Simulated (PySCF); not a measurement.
**SMILES C[C@]1(O)CC[AsH]C1, C$_{5}$H$_{11}$AsO**

Molfile (atoms numbered from 1):
```
C5H11AsO
     RDKit          3D

 18 18  0  0  0  0  0  0  0  0999 V2000
   -1.8481   -0.3527   -0.7243 C   0  0  0  0  0  0  0  0  0  0  0  0
   -0.5808   -0.1386    0.1028 C   0  0  2  0  0  0  0  0  0  0  0  0
   -0.9069    0.2116    1.4407 O   0  0  0  0  0  0  0  0  0  0  0  0
    0.3287    0.9362   -0.5082 C   0  0  0  0  0  0  0  0  0  0  0  0
    1.5437    1.0740    0.4038 C   0  0  0  0  0  0  0  0  0  0  0  0
    1.8778   -0.7277    1.1932 As  0  0  0  0  0  3  0  0  0  0  0  0
    0.2660   -1.3951    0.2417 C   0  0  0  0  0  0  0  0  0  0  0  0
   -1.5952   -0.6721   -1.7321 H   0  0  0  0  0  0  0  0  0  0  0  0
   -2.4682   -1.1153   -0.2584 H   0  0  0  0  0  0  0  0  0  0  0  0
   -2.4223    0.5716   -0.7877 H   0  0  0  0  0  0  0  0  0  0  0  0
   -1.4315    1.0193    1.4343 H   0  0  0  0  0  0  0  0  0  0  0  0
    0.6281    0.6062   -1.5047 H   0  0  0  0  0  0  0  0  0  0  0  0
   -0.2056    1.8852   -0.6133 H   0  0  0  0  0  0  0  0  0  0  0  0
    2.4132    1.4629   -0.1283 H   0  0  0  0  0  0  0  0  0  0  0  0
    1.3223    1.7638    1.2224 H   0  0  0  0  0  0  0  0  0  0  0  0
    2.8415   -1.1650    0.1054 H   0  0  0  0  0  0  0  0  0  0  0  0
    0.5004   -1.8222   -0.7331 H   0  0  0  0  0  0  0  0  0  0  0  0
   -0.2718   -2.1357    0.8340 H   0  0  0  0  0  0  0  0  0  0  0  0
  1  2  1  0
  2  3  1  1
  2  4  1  0
  4  5  1  0
  5  6  1  0
  6  7  1  0
  7  2  1  0
  1  8  1  0
  1  9  1  0
  1 10  1  0
  3 11  1  0
  4 12  1  0
  4 13  1  0
  5 14  1  0
  5 15  1  0
  6 16  1  0
  7 17  1  0
  7 18  1  0
M  END
```

Method used: PySCF, TDDFT BHandHLYP/def2-SVPD circular dichroism and optical rotation, one conformer, gas phase. Geometry: GFN2-xTB.

The molecule is flexible and this is one conformer; a measurement averages over conformers. The calculation is non-relativistic, which matters for the atoms heavier than Zn. States above about 7.6 eV (minus the energy of the highest occupied orbital) lie near or above the ionisation threshold and depend on the basis.

(1) Draw the ECD and absorption spectra from the lowest 12 states, each a Gaussian of half-width 0.25 eV at 1/e height.

## Answers

(1) 
```tsv
E (eV)	λ (nm)	Δε (L mol⁻¹ cm⁻¹)	ε (L mol⁻¹ cm⁻¹)
5.76	215	-0.09	97.9
5.86	211	-0.39	432
5.96	208	-1.26	1400
6.06	204	-2.99	3320
6.16	201	-5.24	5790
6.26	198	-6.74	7430
6.36	195	-6.38	7020
6.46	192	-4.45	4890
6.56	189	-2.26	2590
6.66	186	-0.75	1390
6.76	183	+0.13	1850
6.86	181	+0.78	4200
6.96	178	+1.11	7880
7.06	176	+0.58	11000
7.16	173	-0.81	11200
7.26	171	-1.76	8560
7.36	168	-0.61	5030
7.46	166	+2.49	2630
7.56	164	+4.79	1760
7.66	162	+2.61	1730
7.76	160	-4.85	1840
7.86	158	-13.99	1850
7.96	156	-19.71	2060
8.06	154	-18.36	3160
8.16	152	-8.18	6000
8.26	150	+9.17	10600
8.36	148	+26.68	15100
```
Δε uses R in velocity form, ε uses f in length form. Only the states computed contribute, so the short-wavelength end is incomplete.

The PySCF run behind this (18 atoms in its input) took 2 min of wall time on one thread of Arm Neoverse V1, with a peak memory of 1.1 GiB. The host was shared with other jobs, which can slow a run.
